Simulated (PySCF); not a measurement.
Al2(mu-NH2)2(F)4 (Al2F4H4N2), SMILES [NH2][Al]([F])[F].[NH2][Al]([F])[F] (of the two monomers; the molecule is their bridged dimer), neutral, multiplicity 1. Atoms are numbered in the order given.

```xyz
12

Al     0.0000     0.0000    -1.3942
Al     0.0000     0.0000     1.3942
N      1.3637     0.0000     0.0000
H      1.9790    -0.8262     0.0000
H      1.9790     0.8262     0.0000
F      0.0000     1.4609    -2.2220
F      0.0000    -1.4609    -2.2220
N     -1.3637     0.0000     0.0000
H     -1.9790    -0.8262     0.0000
H     -1.9790     0.8262     0.0000
F      0.0000     1.4609     2.2220
F      0.0000    -1.4609     2.2220
```
Charge 0, spin multiplicity 1.

Coordinates come from a PBE-D3(BJ)/def2-SVP optimisation. The isomer is the one that the SMILES or the coordinates give; other isomers of the formula were not compared. The values are those of a single conformer.

The numbers are results of PySCF 2.14.0 with PBE-D3(BJ)/def2-SVP, not measurements.

Frequencies are harmonic and unscaled.

```
mode  ν (cm⁻¹)  IR (km/mol)  moving atoms (share of kinetic energy)
----  --------  -----------  --------------------------------------
1           47          9.6                          F 80 %, N 15 %
2           99          0.0                                  F 99 %
3          124          0.0                         F 66 %, Al 30 %
4          155          0.0                                  F 94 %
5          187          0.0                  N 40 %, H 31 %, F 29 %
6          216          1.1         H 44 %, N 25 %, F 20 %, Al 10 %
7          217         67.7                 F 71 %, Al 16 %, N 12 %
8          218         72.1                 F 52 %, N 25 %, Al 20 %
9          245          0.0          Al 48 %, F 31 %, N 12 %, H 9 %
10         367          0.0                  Al 49 %, F 41 %, N 9 %
11         486          0.0                 N 56 %, Al 32 %, H 12 %
12         515         17.5         N 44 %, H 23 %, F 18 %, Al 15 %
13         527          0.0                          H 70 %, N 29 %
14         593          0.0                  N 76 %, F 12 %, H 10 %
15         634        220.5                         Al 47 %, N 45 %
16         639         36.0                  H 54 %, N 33 %, F 13 %
17         740         42.4                 F 58 %, Al 25 %, H 16 %
18         740          0.0                                  H 99 %
19         767          0.0                          H 83 %, F 15 %
20         791          0.0                         F 53 %, Al 44 %
21         809          0.0                          H 76 %, N 22 %
22         844        615.3                 H 58 %, N 26 %, Al 10 %
23         937          0.0                 Al 52 %, F 36 %, H 13 %
24         937        273.4                         Al 55 %, F 40 %
25        1491        102.4                           H 91 %, N 9 %
26        1502          0.0                                  H 93 %
27        3422         82.2                                  H 95 %
28        3423          0.0                                  H 95 %
29        3496        100.8                           H 92 %, N 8 %
30        3497          0.0                           H 92 %, N 8 %
```
